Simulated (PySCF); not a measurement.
Here is a job for PySCF.
```python
from pyscf import gto, scf, dft
from pyscf.prop import polarizability

mol = gto.M(
    atom='''
B    -1.06922252   -0.51726151   -0.68138986
H    -1.97971123   -0.95773182   -1.26162247
N    -0.91896835    0.87105087   -0.56583089
C    -0.48415174    1.93983586   -0.27580973
O    -0.13901018    3.01559125   -0.04217830
N    -0.12747686   -1.37729333   -0.10104353
C     0.82378072   -1.77553236    0.49224713
O     1.71565598   -2.25285180    1.04693684
''',
    basis='6-31g',
    verbose=4,
)

mf = dft.RKS(mol)
mf.xc = 'pbe'
mf.kernel()
alpha = mf.Polarizability().polarizability()[2, 2]
print('alpha_zz =', alpha)
```

Question: What total energy does PBE/6-31G, polarisability in PySCF give?

Answer: -361.1645 Eh

Question: Predict the Mulliken (on the basis functions themselves) charges in atom order from PBE/6-31G, polarisability.

Answer: B1 0.39, H2 -0.01, N3 -0.30, C4 0.36, O5 -0.25, N6 -0.30, C7 0.36, O8 -0.25

Question: Give the HOMO energy at the level PBE/6-31G, polarisability.

Answer: -7.30 eV

Question: What HOMO-LUMO gap does PBE/6-31G, polarisability give?

Answer: 4.60 eV

Question: Give the nuclear repulsion energy at the level PBE/6-31G, polarisability.

Answer: 224.8029 Eh
